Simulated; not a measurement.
The palladium ion Pd+, configuration [Kr] 4d(up 4.5, down 4.5) (fractional occupations, a model configuration). Method: scalar-relativistic Kohn-Sham, BLYP, spin-polarised, spherical densities, finite nucleus; Fermi nuclear charge, rms radius 4.5318 fm; computed with a radial shooting solver on a logarithmic mesh with Libxc functionals.

Radial electron density D(r) = 4 pi r^2 rho(r):

```
   r/bohr * D(r) (the largest magnitude, 73.5, reaches the edge; | marks zero)
 0.002441 |   *
 0.003204 |     *
 0.004171 |        *
 0.005475 |             *
 0.007187 |                   *
 0.009358 |                          *
  0.01228 |                                  *
  0.01612 |                                        *
  0.02099 |                                           *
  0.02756 |                                          *
  0.03588 |                                      *
   0.0471 |                                     *
  0.06182 |                                          *
   0.0805 |                                                   *
   0.1057 |                                                      *
   0.1387 |                                             *
   0.1806 |                                    *
    0.237 |                                       *
   0.3111 |                                           *
   0.4051 |                                *
   0.5318 |               *
    0.698 |           *
   0.9089 |            *
    1.193 |         *
    1.566 |    *
    2.039 | *
    2.676 |*
    3.513 *
    4.574 *
```

D(r) has 4 maxima, at r = 0.0224, 0.0991, 0.299, 0.902 bohr, and minima at 0.0442, 0.194, 0.676 bohr, inside which lie 2.00, 11.16, 29.02 electrons.

Timing: the run behind this took 0.19 s (wall time) on one thread (processor not recorded).
